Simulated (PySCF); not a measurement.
lithium fluoride (FLi), singlet, at a GFN2-xTB geometry (such geometries of metal compounds can be far from the true shape); HF/aug-cc-pVDZ (PySCF).

Starting point, a job that works:

Input for PySCF:
```python
from pyscf import gto, scf

mol = gto.Mole()
mol.atom = '''
    Li   -0.00000000   -0.00000000   -1.14043347
    F     0.00000000    0.00000000    0.38014449
'''
mol.basis = 'aug-cc-pvdz'
mol.verbose = 4
mol.build()

mf = scf.RHF(mol)
mf.kernel()
```

It converges to -106.95616 Eh.

Edit:
```diff
-    F     0.00000000    0.00000000    0.38014449
+F     0,00000000    0.00000000    0.38014449
 '''
```

Q: Predict the outcome of the edited job.

A: A coordinate of atom 2 has a decimal comma. The run ends without an error, but with the wrong result: -106.82450 Eh against -106.95616 Eh for the correct input (82.6 kcal/mol). Signs: nuclear repulsion 12.53 Eh in place of 9.40 Eh.

Edit:
```diff
 mol.basis = 'aug-cc-pvdz'
+mol.max_memory = 4
 mol.build()
```

Q: What happens when this is run?

A: max_memory was typed in GB, but PySCF reads MB. The program accepts it and gives the same energy as the correct input, -106.95616 Eh, so here the slip does no harm.

Edit:
```diff
 mf = scf.RHF(mol)
+mf.max_cycles = 200
+mf.conv_tol = 1e-2
 mf.kernel()
```

Q: What happens when this is run?

A: mf.max_cycles is no attribute (max_cycle is), and conv_tol is loose. The program accepts it and gives the same energy as the correct input, -106.95616 Eh, so here the slip does no harm.

Edit:
```diff
 mol.basis = 'aug-cc-pvdz'
+mol.charge = 1
 mol.build()
```

Q: Predict the outcome of the edited job.

A: The charge was typed as 1. The program stops before any SCF cycle: `RuntimeError: Electron number 11 and spin 0 are not consistent`.
